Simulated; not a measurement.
Values are calculated unless marked as measured or tabulated.
Es46+, 53 electrons, occupied as [Kr] 4d10 4f7. Level of theory: Dirac Kohn-Sham, PBE, spin-unpolarised, spherical densities, point nucleus; open shells fill j = l - 1/2 first (a radial shooting solver on a logarithmic mesh with Libxc functionals).

Radial electron density D(r) = 4 pi r^2 rho(r):

r (bohr)  D(r) (e/bohr)
0.001088          39.00
0.001406          52.12
0.001816          68.36
0.002346          87.56
0.00303           108.8
0.003883          129.4
0.005016          147.5
0.006479          158.7
0.00837           159.9
0.01081           151.8
0.01397           141.2
0.0179            139.9
0.02312           155.9
0.02986           182.2
0.03858           194.5
0.04983           178.1
0.06386           158.7
0.08249           170.2
0.1066            188.1
0.1376            155.1
0.1778            107.9
0.2278            110.0
0.2943            108.6
0.3802            58.57
0.4911            14.46
0.6344            1.423
0.8129          0.05141
1.05          0.0004211

D(r) has 4 maxima, at r = 0.00754, 0.0380, 0.106, 0.261 bohr, and minima at 0.0163, 0.0670, 0.196 bohr, inside which lie 2.12, 10.87, 30.22 electrons.

Run time: the calculation behind this needed 0.13 s on one thread of Arm Neoverse V2. The host was shared with other jobs, which can slow a run.
